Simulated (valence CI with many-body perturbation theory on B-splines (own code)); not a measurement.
**Fr37+: magnetic and hyperfine properties of the levels**

Calculated by configuration interaction combined with many-body perturbation theory (CI+MBPT): four valence electrons over a frozen Dirac-Fock core [Kr] 4d10, radial functions for each j: 7 s, 7 p, 7 d, 7 f, 4 g, 2 h, with the one-electron correlation potential Σ1, the two-electron term Σ2, the three-electron term Σ3, Breit, model QED; selected CI, second order for the rest, scaled by the run's own slope (own B-spline code, finite nucleus).

No measured spectrum was set against this ion. As an estimate, large intervals hold to a few tenths of a per cent, small ones and those within an open d or f shell to about a per cent. Excitations out of the core, of the other parity, are not computed and may begin above about 222 eV (a cautious bound); beyond it only levels of the ground parity were kept, without lifetimes.

A/g_I is the dipole constant over the nuclear g factor μ/I (μ in nuclear magnetons, uniformly magnetised nucleus), B/Q the quadrupole constant per barn. Both hold the static response of the core; the bare values leave it out. Large factors of s and p1/2 electrons are usually good to 5 to 10 %; those of open d and f shells near neutrality can be off by tens of per cent, and small factors of p3/2, d and f electrons come from cancelling terms and can be off by a factor of two or in sign, in half-filled shells by more. B is blank for J = 1/2, where it vanishes, and for nearly pure S terms. Energies count from the lowest level. Levels with J = 0 are left out.

Levels are named by their leading jj configuration (3d3/2^4 stands for four electrons in 3d with j = 3/2), which in mixed levels can hold well under half, so a name can repeat and another be missing. Letters in brackets count levels of one name in rising energy.

```
                    Level  E (cm⁻¹)      g  A/g_I (MHz)  A/g_I bare  B/Q (MHz/b)  B/Q bare
            (4f5/2^4) J=4       0.0  0.715         9960        9450        -6050     -5530
            (4f5/2^4) J=2     43005  0.874         9110        9070         6250      5730
  (4f5/2^3 4f7/2) J=5 [a]     56522  0.926         7440        7410        -4550     -4180
  (4f5/2^3 4f7/2) J=4 [a]     85643  0.978         7570        7740        -7100     -6450
  (4f5/2^3 4f7/2) J=6 [a]     85996  1.000         6850        7030        -1600     -1510
  (4f5/2^3 4f7/2) J=1 [a]     90624  0.202        18300       16800         1470      1330
      (4f5/2^3 4f7/2) J=7     97753  1.019         6820        7050         3060      2700
  (4f5/2^3 4f7/2) J=3 [a]    101900  1.015         6980        7220        -4570     -4160
  (4f5/2^3 4f7/2) J=2 [a]    104690  0.728        10300        9910        -3650     -3280
      (4f5/2^3 4f7/2) J=8    105210  1.032         6750        7020         8020      7150
  (4f5/2^3 4f7/2) J=3 [b]    109130  1.020         6340        6530         6160      5630
  (4f5/2^3 4f7/2) J=2 [b]    114290  1.429         1770        2930        -2000     -1910
  (4f5/2^3 4f7/2) J=5 [b]    129260  1.105         5630        6050         -549      -640
(4f5/2^2 4f7/2^2) J=6 [a]    141520  0.958         6790        6800         -876      -788
  (4f5/2^3 4f7/2) J=4 [b]    146960  1.196         4410        5020        10300      9320
(4f5/2^2 4f7/2^2) J=7 [a]    154190  1.037         6100        6320         1480      1300
(4f5/2^2 4f7/2^2) J=8 [a]    163930  1.071         5890        6210         5070      4500
  (4f5/2^3 4f7/2) J=1 [b]    170140  1.489        -1200        -158         3040      2750
(4f5/2^2 4f7/2^2) J=4 [a]    171270  1.030         6420        6660        -4110     -3740
  (4f5/2^3 4f7/2) J=4 [c]    173940  1.102         5640        6050        -3510     -3250
(4f5/2^2 4f7/2^2) J=2 [a]    175720  1.118         5200        5610         3860      3520
(4f5/2^2 4f7/2^2) J=3 [a]    178090  0.934         7290        7270        -4880     -4440
(4f5/2^2 4f7/2^2) J=5 [a]    178480  1.125         5210        5650         4320      3890
(4f5/2^2 4f7/2^2) J=5 [b]    181740  1.131         4850        5280         6120      5490
(4f5/2^2 4f7/2^2) J=2 [b]    182050  1.187         3000        3420          430       326
  (4f5/2^3 4f7/2) J=6 [b]    184850  1.138         5490        6010         5550      4920
(4f5/2^2 4f7/2^2) J=1 [a]    186060  1.028         6860        7130         -828      -775
(4f5/2^2 4f7/2^2) J=3 [b]    188680  1.239         3490        4160          361       294
    (4f5/2^2 4f7/2^2) J=9    193240  1.037         6250        6490        14900     13500
(4f5/2^2 4f7/2^2) J=8 [b]    194020  1.008         6560        6740         7770      7090
(4f5/2^2 4f7/2^2) J=4 [b]    198580  1.172         3900        4370         1710      1470
(4f5/2^2 4f7/2^2) J=5 [c]    199600  1.072         6250        6620        -2370     -2160
(4f5/2^2 4f7/2^2) J=2 [c]    201010  1.061         6530        6890         1530      1420
(4f5/2^2 4f7/2^2) J=6 [b]    204950  1.047         6110        6370          536       458
(4f5/2^2 4f7/2^2) J=2 [d]    205510  1.001         6990        7180         1280      1200
(4f5/2^2 4f7/2^2) J=7 [b]    214030  1.060         6210        6530         3990      3600
(4f5/2^2 4f7/2^2) J=3 [c]    220830  1.146         4810        5290         4810      4350
(4f5/2^2 4f7/2^2) J=6 [c]    221340  1.065         6110        6440        -1880     -1740
```

The run behind this took 3.6 min of wall time on one thread of Intel Xeon at 2.3 GHz. The host was shared with other jobs, which can slow a run.
